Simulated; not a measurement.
Geometry optimisation, DFT PBE-D3(BJ), scalar-relativistic, plane waves, PAW.

Input file:

```yaml
crystal:
  lattice:
    - [5.727565, 0.0, 0.0]
    - [0.0, 5.727565, 0.0]
    - [0.0, 0.0, 21.1]
  atoms:
    - { symbol: Al, position: [0.0, 0.0, 0.0473934] }
    - { symbol: Al, position: [0.5, 0.0, 0.0473934] }
    - { symbol: Al, position: [0.0, 0.5, 0.0473934] }
    - { symbol: Al, position: [0.5, 0.5, 0.0473934] }
    - { symbol: Al, position: [0.25, 0.25, 0.1433649] }
    - { symbol: Al, position: [0.75, 0.25, 0.1433649] }
    - { symbol: Al, position: [0.25, 0.75, 0.1433649] }
    - { symbol: Al, position: [0.75, 0.75, 0.1433649] }
    - { symbol: Al, position: [0.0, 0.0, 0.2393365] }
    - { symbol: Al, position: [0.5, 0.0, 0.2393365] }
    - { symbol: Al, position: [0.0, 0.5, 0.2393365] }
    - { symbol: Al, position: [0.5, 0.5, 0.2393365] }
    - { symbol: Al, position: [0.25, 0.25, 0.3353081] }
    - { symbol: Al, position: [0.75, 0.25, 0.3353081] }
    - { symbol: Al, position: [0.25, 0.75, 0.3353081] }
    - { symbol: Al, position: [0.75, 0.75, 0.3353081] }
    - { symbol: Al, position: [0.0, 0.0, 0.4312796] }
    - { symbol: Al, position: [0.5, 0.0, 0.4312796] }
    - { symbol: Al, position: [0.0, 0.5, 0.4312796] }
    - { symbol: Al, position: [0.5, 0.5, 0.4312796] }
    - { symbol: F, position: [0.4943162, 0.4987601, 0.5530806] }
    - { symbol: H, position: [0.3465658, 0.4848354, 0.5720379] }
basis:
  ecutwfc: 420.0
kpoints:
  mp_grid: { grid: [4, 4, 1] }
hamiltonian:
  xc: pbe
  dispersion: d3bj
scf:
  occupations: { method: fermi_dirac, width: 0.05 }
  lower_state_search: "off"
relax:
  f_tol: 0.03
  max_steps: 60
  adjacent_minimum: "off"
  constraints: [{ sites: [0, 1, 2, 3] }]
output:
  write_density: true
  write_potential: true
  elf: true
  volumetric_format: npy
```

Command:

```bash
$ dft run input.yaml --threads 2 --pin off --max-ram 5120MiB --backend cpu --events-out ev --progress --plain --runs-dir out
```

**Question.** Where does it end, and by what steps?

**Answer.** The forces met the threshold. The force dipped under the threshold on the way, but the program's further checks kept it going. Limits of this set-up: coarse k mesh, slab without dipole correction, a typed lattice constant that wasn't relaxed here. After 26 steps the energy has fallen by 0.160 eV; H22 moved furthest, 1.82 Å.

```json
{"step": "0", "energy less start (eV)": "0.0000", "largest force component (eV/Å)": "0.286", "accepted": "yes"}
{"step": "1", "energy less start (eV)": "-0.0305", "largest force component (eV/Å)": "1.755", "accepted": "yes"}
{"step": "2", "energy less start (eV)": "-0.0624", "largest force component (eV/Å)": "1.667", "accepted": "yes"}
{"step": "3", "energy less start (eV)": "-0.1070", "largest force component (eV/Å)": "0.077", "accepted": "yes"}
{"step": "4", "energy less start (eV)": "-0.1205", "largest force component (eV/Å)": "0.149", "accepted": "yes"}
{"step": "5", "energy less start (eV)": "-0.1230", "largest force component (eV/Å)": "0.184", "accepted": "yes"}
{"step": "6", "energy less start (eV)": "-0.0851", "largest force component (eV/Å)": "1.572", "accepted": "no"}
{"step": "7", "energy less start (eV)": "-0.1297", "largest force component (eV/Å)": "0.053", "accepted": "yes"}
{"step": "8", "energy less start (eV)": "-0.1260", "largest force component (eV/Å)": "0.679", "accepted": "no"}
{"step": "9", "energy less start (eV)": "-0.1321", "largest force component (eV/Å)": "0.104", "accepted": "yes"}
{"step": "10", "energy less start (eV)": "-0.1337", "largest force component (eV/Å)": "0.098", "accepted": "yes"}
{"step": "11", "energy less start (eV)": "-0.1353", "largest force component (eV/Å)": "0.032", "accepted": "yes"}
{"step": "12", "energy less start (eV)": "-0.1366", "largest force component (eV/Å)": "0.063", "accepted": "yes"}
{"step": "13", "energy less start (eV)": "-0.1369", "largest force component (eV/Å)": "0.142", "accepted": "yes"}
{"step": "14", "energy less start (eV)": "-0.1376", "largest force component (eV/Å)": "0.071", "accepted": "yes"}
{"step": "15", "energy less start (eV)": "-0.1386", "largest force component (eV/Å)": "0.058", "accepted": "yes"}
{"step": "16", "energy less start (eV)": "-0.1413", "largest force component (eV/Å)": "0.035", "accepted": "yes"}
{"step": "17", "energy less start (eV)": "-0.1450", "largest force component (eV/Å)": "0.047", "accepted": "yes"}
{"step": "18", "energy less start (eV)": "-0.1492", "largest force component (eV/Å)": "0.028", "accepted": "yes"}
{"step": "19", "energy less start (eV)": "-0.1535", "largest force component (eV/Å)": "0.022", "accepted": "yes"}
{"step": "20", "energy less start (eV)": "-0.1527", "largest force component (eV/Å)": "0.534", "accepted": "no"}
{"step": "21", "energy less start (eV)": "-0.1561", "largest force component (eV/Å)": "0.024", "accepted": "yes"}
{"step": "22", "energy less start (eV)": "-0.1578", "largest force component (eV/Å)": "0.087", "accepted": "yes"}
{"step": "23", "energy less start (eV)": "-0.1594", "largest force component (eV/Å)": "0.031", "accepted": "yes"}
{"step": "24", "energy less start (eV)": "-0.1597", "largest force component (eV/Å)": "0.110", "accepted": "yes"}
{"step": "25", "energy less start (eV)": "-0.1601", "largest force component (eV/Å)": "0.036", "accepted": "yes"}
{"step": "26", "energy less start (eV)": "-0.1602", "largest force component (eV/Å)": "0.011", "accepted": "yes"}
```

```xyz
22
Lattice="5.7276 0.0000 0.0000 0.0000 5.7276 0.0000 0.0000 0.0000 21.1000" Properties=species:S:1:pos:R:3
Al 0.000 0.000 1.000
Al 2.864 0.000 1.000
Al 0.000 2.864 1.000
Al 2.864 2.864 1.000
Al 1.429 1.438 2.969
Al 4.296 1.438 2.970
Al 1.430 4.303 2.970
Al 4.295 4.303 2.971
Al 0.001 0.020 4.959
Al 2.859 0.018 4.960
Al -0.001 2.879 4.960
Al 2.861 2.881 4.961
Al 1.428 1.458 6.951
Al 4.295 1.458 6.952
Al 1.427 4.326 6.952
Al 4.294 4.323 6.947
Al -0.004 0.035 8.923
Al 2.860 0.026 8.916
Al -0.011 2.897 8.916
Al 2.861 2.899 8.921
F 1.714 1.701 11.900
H 1.324 1.395 11.095
```

Whether the end is a true minimum wasn't checked by a vibrational analysis.

Time of the run: 8 min on 2 threads of Arm Neoverse V1 (shared host), peak memory 1.1 GiB.
